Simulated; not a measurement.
Values are calculated unless marked as measured or tabulated.
Correlation energies from several functionals, in hartree. Species: Ca [Ar] 4s2; Tl2+ [Xe] 4f14 5d10 6s1; Lr3+ [Rn] 5f14. Code: a radial shooting solver on a logarithmic mesh with Libxc functionals. Model: non-relativistic Kohn-Sham, exchange-only LDA, spin-polarised, spherical densities, point nucleus. Every spin shell is full or empty, so the densities are truly spherical. Functionals are evaluated on that one density, not self-consistently.

| functional | Ca | Tl2+ | Lr3+ |
|---|---|---|---|
| PW92 | -1.5741 | -8.3435 | -10.977 |
| VWN5 | -1.5811 | -8.3777 | -11.020 |
| Wigner | -1.0182 | -4.2781 | -5.4639 |
| PBE | -0.77105 | -4.9122 | -6.6167 |
| PBEsol | -0.89784 | -5.4947 | -7.3594 |
| P86 | -0.88678 | -5.5129 | -7.3972 |
| AM05 | -1.4300 | -7.8673 | -10.405 |
| OP (B88) | -0.79503 | -4.2571 | -5.5628 |
| TPSS | -0.77658 | -4.9086 | -6.6131 |
| SCAN | -0.77219 | -4.9391 | -6.6775 |
| B95 | -0.90909 | -6.1028 | -8.2970 |
| Tao-Mo | -0.71437 | -4.8039 | -6.5007 |

Time and hardware: 3 timed runs behind this needed 0.2 to 0.48 s of wall time each, on one thread (processor not recorded).
